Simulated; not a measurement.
Values are calculated unless marked as measured or tabulated.
Problem. The mean radii <r> (bohr) of the occupied orbitals of an atom or ion are listed with their occupations. Level of theory: scalar-relativistic Kohn-Sham, AM05, spin-polarised, spherical densities, point nucleus (a radial shooting solver on a logarithmic mesh with Libxc functionals).

orbital  occ.      <r>
1s down     1  0.01237
1s up       1  0.01237
2s up       1  0.05192
2s down     1  0.05192
2p up       3  0.04937
2p down     3  0.04937
3s up       1   0.1342
3s down     1   0.1342
3p up       3   0.1401
3p down     3   0.1401
3d up       5   0.1279
3d down     5   0.1279
4s up       1   0.2887
4s down     1   0.2887
4p up       3   0.3142
4p down     3   0.3142
4d up       5   0.3249
4d down     5   0.3248
4f up       7   0.3157
4f down     7   0.3156
5s up       1   0.5886
5s down     1   0.5875
5p up       3   0.6666
5p down     3   0.6651
5d up       5   0.7703
5d down     5   0.7687
6s up       1    1.267
6s down     1    1.279
6p up       3    1.560
6p down     3    1.586
5f up       7    1.083
5f down     1    1.104
7s up       1    3.018
7s down     1    3.068

Name the element and its charge. Open shells, if any, are filled with parallel spins first.

Solution. Z = 98, californium, charge +2: Cf2+ in [Rn] 5f8 7s2. The 1s radius gives Z: for a bare nucleus <r> = (2 gamma + 1)/(2Z) with gamma = sqrt(1 - (Z/c)^2), 0.01223 bohr for Z = 98, and screening makes it slightly larger (0.01237 here). The occupations add up to 96, and the charge is Z minus that.

Time and hardware: the calculation behind this took 0.54 s on one thread of Arm Neoverse N1. The host was shared, so the time is rough.
